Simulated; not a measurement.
`C=[C]([GaH2])[GaH][F]` + HBr → `[F][GaH][Br]` + `C=[CH][GaH2]`  (ligand exchange at a Ga–C bond)

Isolated molecules relaxed with PBE0-D4/def2-TZVP; ΔE leaves out vibrations. CBS: MP2 limit from def2 TZ/QZ plus the TZ coupled-cluster correction, frozen cores. Functionals use def2-TZVPP. B3LYP here is the variant with VWN-RPA as its local correlation; programs differ in this. For Br, Ga outer-core shells are correlated without core-valence functions, which leaves a few kJ/mol of doubt a bond. Scalar relativity is left out up to krypton. One conformer a species, not always the lowest.

`C=[C]([GaH2])[GaH][F]`:

Z-matrix (Å, degrees):
```
C
C 1 1.343
H 1 1.092 2 122.2
H 1 1.091 2 122.8 3 -180.0
Ga 2 1.958 1 117.6 3 -0.0
Ga 2 1.944 1 115.9 3 180.0
H 5 1.570 2 121.2 1 -180.0
H 5 1.572 2 116.9 1 -0.0
F 6 1.770 2 112.1 1 -0.0
H 6 1.556 2 134.3 1 180.0
```

HBr:

```xyz
2

Br   -0.674    0.168   -0.148
H     0.674   -0.168    0.148
```

`[F][GaH][Br]`:

Z-matrix (Å, degrees):
```
Ga
F 1 1.745
Br 1 2.265 2 113.7
H 1 1.543 2 120.1 3 -180.0
```

`C=[CH][GaH2]`:

Z-matrix (Å, degrees):
```
C
C 1 1.334
H 1 1.089 2 122.7
H 1 1.088 2 121.7 3 -180.0
Ga 2 1.950 1 120.5 3 180.0
H 2 1.089 1 117.7 3 -0.0
H 5 1.572 2 116.7 1 0.0
H 5 1.569 2 122.0 1 -180.0
```

Q: Is it downhill or uphill in electronic energy at CCSD(T)/CBS, and by how much? (Estimate.)

A: the program gave: Downhill: ΔE = -28.5 kcal/mol.

Q: What do these levels give: PBE0, B3LYP, BHLYP, CCSD/def2-SVP, MP2/def2-TZVPP, CCSD/def2-TZVPP? (An estimate is asked.)

A: the program gave: PBE0 -30.9, B3LYP -31.4, BHLYP -32.9, CCSD/def2-SVP -30.1, MP2/def2-TZVPP -28.8, CCSD/def2-TZVPP -29.7 kcal/mol.

Largest T1 diagnostic among the species: 0.014.

From PBE to PBE0 (25 % exact exchange), in def2-TZVPP and without D4, ΔE moves by −1.2 kcal/mol. Leaving LDA and LC-ωPBE aside and taking each functional with its dispersion term where it has one, the values, not all of them listed here, spread over 3.1 kcal/mol, from r2SCAN0-D4 to revPBE-D4. LDA lies +2.1 kcal/mol from PBE without D4.

Wall times of runs on species here (2 to 10 atoms): LC-wPBE/def2-TZVPP single point (3 runs), 0.55 to 5.5 s each on 2 to 4 threads; CCSD(T)/def2-SVP single point (4 runs), 0.45 to 6 s each on 2 to 4 threads, plus one NVIDIA H100 GPU for one of the runs; r2SCAN0-D4/def2-TZVPP single point (4 runs), 0.9 to 9.5 s each on 2 to 4 threads; PBE0-D4/def2-TZVP vibrational analysis (4 runs), 3.5 to 91 s each on 2 to 4 threads, plus one NVIDIA H100 GPU for one of the runs. They ran on AMD EPYC 7R13 or Arm Neoverse V2 (where recorded). Some hosts and some GPUs were shared, so the times are rough. The program was a development build.
